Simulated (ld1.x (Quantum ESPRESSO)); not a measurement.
## LDA (PZ) TM dataset for holmium, scalar-relativistic all-electron reference.

Input for ld1.x (Quantum ESPRESSO) 7.5:

```
&input
   title='Ho', zed=67., rel=1, dft='PZ', iswitch=3,
   config='[Xe] 4f11 5d1 6s1 6p0',
   nld=4, rlderiv=4.30, eminld=-6.0, emaxld=5.0, deld=0.02
 /
 &inputp
   pseudotype=2, tm=.true., lloc=-2, rcloc=0.80,
   nlcc=.false.,
   file_pseudopw='Ho.UPF', file_wfcaegen='ae.wfc', file_wfcncgen='nc.wfc', file_beta='beta', file_chi='chi'
 /
4
5S  1  0   2.00   0.00  2.00  2.00  0.0
5P  2  1   6.00   0.00  1.35  1.35  0.0
5D  3  2   1.00   0.00  3.95  3.95  0.0
4F  4  3  11.00   0.00  1.00  1.00  0.0
 &test
   configts(1)='4f11 5s2 5p6 5d1 6s1 6p0'
 /
```

Command:

```bash
ld1.x < Ho.in > Ho.out
```

Resulting log (shortened: banner, matrices, multipoles, cross overlaps and the repeated all-electron block are left out):

```
[... start of the log left out ...]

      Wfc   5P  rcut= 1.344  Using Troullier-Martins method

      Wfc   5D  rcut= 3.937  Using Troullier-Martins method

      Wfc   4F  rcut= 0.995  Using Troullier-Martins method

       Warning: n=2, l=0 expected 1 nodes, found 2
       Setting wfc to zero for this iteration
       (This warning will only be printed once per wavefunction)

     ------------------- End of pseudopotential generation -------------------

     Computing logarithmic derivative in   4.32355

       Warning: n=1, l=0 expected 0 nodes, found 1
       Setting wfc to zero for this iteration
       (This warning will only be printed once per wavefunction)

       Warning: n=2, l=1 expected 0 nodes, found 1
       Setting wfc to zero for this iteration
       (This warning will only be printed once per wavefunction)

       Warning: n=3, l=2 expected 0 nodes, found 1
       Setting wfc to zero for this iteration
       (This warning will only be printed once per wavefunction)

     [... 2 repeated lines left out ...]
       (This warning will only be printed once per wavefunction)

 %%%%%%%%%%%%%%%%%%%%%%%%%%%%%%%%%%%%%%%%%%%%%%%%%%%%%%%%%%%%%%%%%%%%%%%%%%%%%%
     Error in routine run_pseudo (1):
     Errors in PS-KS equation
 %%%%%%%%%%%%%%%%%%%%%%%%%%%%%%%%%%%%%%%%%%%%%%%%%%%%%%%%%%%%%%%%%%%%%%%%%%%%%%

     stopping ...
```

The run stopped because the pseudo-atom solver did not find the valence states with the expected number of nodes, which is the usual sign of a ghost state.

The run took about 0.76 s on one core of a shared server CPU.
